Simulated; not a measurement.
Two structures of CH7ClOSi, closed shell, reached by relaxing down either side of one saddle point (PBE0-D4/def2-TZVP). Energies are electronic, without zero-point energy. Computed with an electronic-structure code (basis: def2-TZVPP and def2-QZVPP); correlated methods freeze the cores. Extrapolation: Hartree–Fock as exp(−7.88 √X), correlation as X^−2.97. First:

| atom | x (Å) | y (Å) | z (Å) |
| --- | --- | --- | --- |
| Si1 | -0.2209 | -0.6378 | -1.0560 |
| Cl2 | 1.4236 | 0.5151 | -1.5961 |
| H3 | -0.2685 | -1.7464 | -2.0407 |
| H4 | -1.4147 | 0.2236 | -1.2263 |
| C5 | -0.0231 | -1.2462 | 0.6811 |
| H6 | 0.7650 | 2.0255 | 0.3145 |
| O7 | 0.1450 | 2.1303 | 1.0439 |
| H8 | 0.8925 | -1.8313 | 0.7879 |
| H9 | -0.8719 | -1.8831 | 0.9464 |
| H10 | 0.0078 | -0.3972 | 1.3666 |
| H11 | -0.4349 | 2.8474 | 0.7786 |

Second:

Si1  (-1.031, -0.006, -0.327)
Cl2  (2.955, 1.274, 0.293)
H3  (-1.482, -0.485, -1.662)
H4  (-2.236, 0.395, 0.450)
C5  (-0.027, -1.281, 0.562)
H6  (1.703, 1.342, -0.063)
O7  (-0.036, 1.319, -0.522)
H8  (0.859, -1.553, -0.016)
H9  (-0.622, -2.184, 0.725)
H10  (0.303, -0.909, 1.534)
H11  (-0.384, 2.089, -0.974)
(Å)

Q: Which bonds change from the first to the second?

A: CH₅ClSi ([CH3][SiH2][Cl]) + H₂O → CH₆OSi ([CH3][SiH2][OH]) + HCl; bonds formed: Si1–O7, Cl2–H6; bonds broken: Si1–Cl2, H6–O7.

Q: Give the saddle point's structure and its height above each. (To be estimated.)

A: Computed: 23.64 kcal/mol above the first and 22.97 kcal/mol above the second (CCSD(T) at an estimated basis limit (MP2 extrapolated from triple and quadruple zeta, plus CCSD(T) − MP2 in triple zeta)).
```xyz
11
angstrom
Si -0.2880 -0.0531 -0.5047
Cl 2.0144 0.3775 -0.8135
H -0.3504 -0.3652 -1.9519
H -1.7451 0.2869 -0.2543
C 0.0212 -1.3963 0.7412
H 0.8708 1.9813 -0.2003
O -0.0395 1.7520 0.1056
H 0.8678 -2.0197 0.4564
H -0.8779 -2.0065 0.8584
H 0.2483 -0.9425 1.7100
H -0.7217 2.3858 -0.1468
```

No T1 diagnostic of these runs exceeds 0.010.

The step is the kind of ligand exchange by which a precursor binds to a hydroxyl group, or is hydrolysed, in atomic layer deposition of oxides.

Labels in which every atom is bracketed show which atoms are joined, not bond orders.

For scale, one of the runs: CCSD(T)/def2-TZVPP, 244 basis functions, launched by `dft run in.yaml --threads 4 --pin off --events-out ev --progress --plain --max-ram 9574MiB`. The run took 2.1 min on 4 CPU threads of an Arm Neoverse V1 (shared host), with 4.7 GiB of host memory at its peak.
